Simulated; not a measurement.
Input for In(H)2(Me)(NH3) (CH8InN), SMILES N.[CH3][InH2] (of its parts, which are bonded in the computed structure), neutral, multiplicity 1, CAM-B3LYP/def2-SVPD. Coordinates come from a PBE0-D3(BJ)/def2-SVP optimisation. The structure was generated by enumeration; whether it is a known compound was not checked. The def2 effective core potentials stand for the cores of In; spin–orbit coupling is left out.

Input:
```yaml
crystal:
  periodic: [false, false, false]
  atoms:
    - {symbol: In, position_ang: [-0.27110087, -0.17333709, 0.26727859]}
    - {symbol: H, position_ang: [0.43644187, -1.41056471, 1.28069724]}
    - {symbol: H, position_ang: [-1.85156427, -0.45905390, -0.42480005]}
    - {symbol: C, position_ang: [0.44800892, 1.87813758, 0.44593530]}
    - {symbol: H, position_ang: [-0.00525304, 2.36231074, 1.32499927]}
    - {symbol: H, position_ang: [0.17882185, 2.47725188, -0.43776644]}
    - {symbol: H, position_ang: [1.54083328, 1.91162181, 0.57614649]}
    - {symbol: N, position_ang: [0.97229929, -0.73928753, -1.71738637]}
    - {symbol: H, position_ang: [0.73003328, -0.12687812, -2.49543628]}
    - {symbol: H, position_ang: [0.78380800, -1.69706029, -2.01097688]}
    - {symbol: H, position_ang: [1.97667286, -0.65792280, -1.56342158]}
basis:
  gaussian:
    orbitals: def2-SVPD
hamiltonian:
  xc: {name: CAM-B3LYP}
```

Log of the run:

```
WARN dft: RAYON_NUM_THREADS=1 ignored (pool sized by the plan → 1); use --threads N
Functional definition: CAM-B3LYP
integrals: 0.07 GiB planned
1240 factors; their error is unknown
integrals: 0.10 GiB planned
554 factors; integrals over basis functions are off by at most 8.4e-6 eV
mean field: 0.73 GiB planned
mean field evaluation 1: about -7820.4444 eV, gradient 5.5e1 eV
mean field evaluation 2: about -7819.4649 eV, gradient 5.8e1 eV
mean field evaluation 4: about -7827.2122 eV, gradient 1.6e0 eV
mean field evaluation 8: about -7827.2178 eV, gradient 6.4e-2 eV
mean field evaluation 16: about -7827.2488 eV, gradient 5.0e-5 eV
mean field -7827.24882874 eV, -287.6460889565 hartree, gradient 5.0e-5 eV, S^2 0.000000; 0 other end points of the search recorded, 0 dependent functions left out
reference -7827.24898058 eV, -287.6460945364 hartree; 21, 21 occupied and 115, 115 virtual orbitals, 1240 factors
Total energy: -7827.24898058 eV, -287.6460945364 hartree
```

Self-consistency was reached.
